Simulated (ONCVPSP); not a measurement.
# Ca: ONCV pseudisation with PBE, scalar-relativistic reference atom.

- Element: Ca (Z = 20)
- Generator: ONCVPSP 4.0.1
- Type: optimised norm-conserving Vanderbilt (ONCV)
- Functional: PBE
- Relativity: scalar-relativistic
- Frozen core: [Ne]
- Valence charge: 10
- Reference configuration: 3s2 3p6 (charge +2)
- Partial waves: 3s: rc 1.80 bohr, ncon 4, nbas 7, qcut 8.2 1/bohr, 2 projectors, debl 3.6 Ha; 3p: rc 1.15 bohr, ncon 4, nbas 7, qcut 6.5 1/bohr, 1 projector; d scattering state at 0.33 Ha: rc 1.95 bohr, ncon 4, nbas 8, qcut 5.5 1/bohr, 2 projectors, debl 2.7 Ha; f scattering state at 0.25 Ha: rc 1.65 bohr, ncon 4, nbas 8, qcut 6 1/bohr, 2 projectors, debl 0.6 Ha
- Local potential: polynomial inside 0.80 bohr (lpopt 4, dvloc0 3 Ha)
- Core correction: Teter function fitted to the true core (icmod 2), fcfact 0.25

In the d channel the program set the typed energies aside and used -0.586, 2.114 Ha.

All-electron outer shells of the reference configuration (PBE, scalar-relativistic, ld1.x):

```json
{"shell": "3p", "level (eV)": "-43.06", "outermost node (bohr)": "0.42", "outermost maximum (bohr)": "1.04"}
```

(1) Estimate the cutoffs (Ha) at which the residual kinetic energy of the hardest occupied pseudo-wave falls to 1 and 0.1 mHa per electron.

(2) What does a ghost test show?

(3) Which valence shell sets the plane-wave cutoff?

(4) Tests: 3s2 3p6 4s2; 3s2 3p6 4s1; 3s2 3p6 4s1.5; 3s2 3p6 4s1 4p1. Which has the largest error in its energy relative to the reference configuration, and how large is it?

Results:

(1) 23 Ha and 93 Ha. The cutoffs count occupied waves only; projector 2 of the d channel, the hardest unoccupied one, needs 72 Ha at the loose tolerance.

(2) No bound ghost flagged; GHOST(+) flags only above 600 eV.

(3) 3p: 23 Ha for 1 mHa per electron, against 19 Ha for 3s.

(4) 3s2 3p6 4s1 4p1, with +7.1 meV (all-electron minus pseudo) on -15.71 eV.

Cost: the ONCVPSP run behind this took 6 s of wall time on one thread (processor not recorded).
